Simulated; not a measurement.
Born–Oppenheimer molecular dynamics of CH₃AsFNO (8 atoms, charge 0, multiplicity 1). It starts at the highest image of a converged band. Of that band: Neighbouring images differ by up to 1.2 eV, so the band resolves the path poorly. A vibrational analysis at the climbing image gives one clearly imaginary mode, 311i cm⁻¹: a first-order saddle point.

Level of theory: RKS PBE-D4/def2-SVP.

```
ensemble                      : NVE (velocity Verlet)
time step                     : 0.5 fs
steps asked                   : 200
starting velocities drawn for : 300 K
seed                          : 4004
```

First frame:

```xyz
8
Properties=species:S:1:pos:R:3
N -0.217 0.712 1.221
C 0.526 -0.120 0.643
F 1.175 -1.161 1.201
O 0.814 -0.083 -0.689
As -0.629 0.560 -2.224
H -0.255 0.546 2.236
H 0.439 -0.882 -1.257
H -1.761 0.372 -1.188
```

Q: What does the run give?

A: The run went to its last step.

```json
{
 "steps done": "200",
 "time covered": "100 fs",
 "mean temperature over the second half": "1570 K",
 "spread of the potential energy over the second half": "64.1 meV per atom",
 "mean potential energy of the second half above the start": "-123.2 meV per atom"
}
```

The conserved energy stayed within 0.35 meV per atom of its start (net change 0.1 meV per atom), so the integration is sound. The kinetic energy rose, since the run started high on the potential surface and went downhill. A run of 0.1 ps of so small a system gives no equilibrium averages. The orbitals stay closed-shell, which can raise the energy where a bond breaks towards radicals; this wasn't checked here.

Q: What happens to the structure?

A: Between its relaxed ends the band would form O4–H7 and break As5–H7. These pairs go: O4–H7 1.05 → 3.27 Å, As5–H7 2.04 → 1.52 Å. In the last frame they stand as before the step (other bonds may differ from the relaxed reactants and products). These pairs come and go: their bonding changes 6 times, last at 63 of 100 fs, so the outcome isn't settled. It ends as one piece, CH3AsFNO. Pairs count as bonded within 1.25 times the sum of covalent radii (0.12 Å more for H–H). Another seed would give other details.

Q: How do temperature and energy run in time?

A: 
| time (fs) | T (K) | potential energy less start (eV) | conserved less start (meV/atom) |
| --- | --- | --- | --- |
| 0 | 300 | 0.000 | 0.00 |
| 5 | 217 | 0.065 | 0.04 |
| 10 | 228 | 0.056 | 0.01 |
| 15 | 181 | 0.093 | 0.04 |
| 20 | 308 | -0.006 | 0.05 |
| 25 | 973 | -0.521 | 0.06 |
| 30 | 2296 | -1.549 | -0.21 |
| 35 | 1915 | -1.253 | -0.01 |
| 40 | 1466 | -0.904 | -0.01 |
| 45 | 1207 | -0.704 | -0.14 |
| 50 | 573 | -0.210 | 0.11 |
| 55 | 1289 | -0.768 | -0.05 |
| 60 | 1694 | -1.081 | 0.01 |
| 65 | 2585 | -1.774 | -0.16 |
| 70 | 1771 | -1.142 | -0.13 |
| 75 | 385 | -0.064 | 0.18 |
| 80 | 1849 | -1.203 | -0.19 |
| 85 | 2295 | -1.548 | -0.08 |
| 90 | 1971 | -1.296 | -0.05 |
| 95 | 1292 | -0.770 | -0.05 |
| 100 | 634 | -0.258 | 0.10 |

The run took 9.6 min on 2 threads of Arm Neoverse N1, with other jobs on the host.
